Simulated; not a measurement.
A geometry relaxed with B3LYP-D3(BJ)/def2-SVP, charge 0, multiplicity 1:

```xyz
23

H     -2.4853     1.6952    -1.0567
H      2.8195     0.8649     1.2779
H      2.5204    -2.3194    -0.5477
Si     0.3636     3.2007     0.2172
H      1.6591     3.5551     0.8689
N     -1.7172    -0.1827    -0.4736
H      0.3429     3.8193    -1.1422
C      2.8453    -0.2168     1.0683
H     -0.7442     3.8043     1.0159
H     -3.7061     0.5693    -0.4107
H     -2.2798    -2.0513    -1.3364
In     0.0876     0.6479     0.0530
H     -2.9993    -1.7063     0.2545
H      0.7448    -2.3466    -0.4769
H      3.7445    -0.4099     0.4441
H      3.0196    -0.7336     2.0373
C     -2.7768     0.6324    -1.0174
C     -2.0778    -1.5739    -0.3524
H     -1.2835    -2.1543     0.1390
H      1.7017    -2.7130     0.9828
C      1.6449    -2.0586     0.0854
N      1.6320    -0.6559     0.4212
H     -3.0558     0.3331    -2.0514
```

Question: Write the SMILES of this molecule.

Answer: `C[N](C)[In]([SiH3])[N](C)C`
